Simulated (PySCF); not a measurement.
MoO3, triplet, at a GFN2-xTB geometry (such geometries of metal compounds can be far from the true shape) (the multiplicity is a formal guess) (all electrons, no relativity).

Here is a job for PySCF.
```python
from pyscf import gto, scf, dft

mol = gto.M(
    atom='''
Mo   -0.00000000   -0.00000000   -0.00000000
O    -1.13275813   -1.19874541   -0.10089366
O    -0.10242080    1.31893326   -0.99006873
O     1.23517894   -0.12018786    1.09096239
''',
    basis='3-21g',
    spin=2,
    verbose=4,
)

mf = dft.UKS(mol)
mf.xc = 'pbe0'
mf.kernel()
```

Question: Predict the <S^2> from PBE0/3-21G (PySCF).

Answer: 2.017

Question: Predict the Mulliken (on the basis functions themselves) charges in atom order from PBE0/3-21G.

Answer: Mo1 1.07, O2 -0.36, O3 -0.35, O4 -0.35

These values belong to the state on which the SCF converged, which isn't shown to be the lowest.
